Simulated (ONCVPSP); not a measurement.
## Building the ONCV potential for strontium (Sr) (PBE, scalar-relativistic).

ONCVPSP 4.0.1 was run on this input:

```
# ATOM AND REFERENCE CONFIGURATION
# atsym  z   nc   nv     iexc    psfile
  Sr 38.00    7    2        4      upf
#
#   n    l    f
    1    0    2.00
    2    0    2.00
    2    1    6.00
    3    0    2.00
    3    1    6.00
    3    2   10.00
    4    0    2.00
    4    1    6.00
    5    0    1.75
#
# PSEUDOPOTENTIAL AND OPTIMIZATION
# lmax
    2
#
#   l,   rc,      ep,       ncon, nbas, qcut
    0    2.80    0.00    4    7    2.50
    1    2.50    0.00    3    7    4.50
    2    3.00    0.11    4    9    3.80
#
# LOCAL POTENTIAL
# lloc, lpopt,  rc(5),   dvloc0
    0    5    2.80    0.00
#
# VANDERBILT-KLEINMAN-BYLANDER PROJECTORs
# l, nproj, debl
    0    0    1.90
    1    2    2.50
    2    2    1.50
#
# MODEL CORE CHARGE
# icmod, fcfact, rcfact
    1    0.65    0.00
#
# LOG DERIVATIVE ANALYSIS
# epsh1, epsh2, depsh
   -2.00    5.00    0.02
#
# OUTPUT GRID
# rlmax, drl
    6.00    0.01
#
# TEST CONFIGURATIONS
# ncnf
    4
# nvcnf
#   n    l    f
    2
    4    1    6.00
    5    0    2.00
#
    2
    4    1    6.00
    5    0    1.00
#
    2
    4    1    6.00
    5    0    0.00
#
    2
    4    1    5.00
    5    0    2.00
#
```

Command:

```bash
oncvpsp.x < Sr.dat > Sr.out
```

Output (shortened: citation, most of the input echo, consistency checks and plot data are left out):

```
ONCVPSP  (Optimized Norm-Conservinng Vanderbilt PSeudopotential)
scalar-relativistic version 4.0.1

test_data: rc < rc(lloc) for l = 1.  Not allowed.
ERROR: test_data found   1 ERROR; stopping
```

The run stopped because the input breaks a rule of the program: no channel may have a smaller radius than the local channel.

The run took about 0.01 s on one core of a shared server CPU.
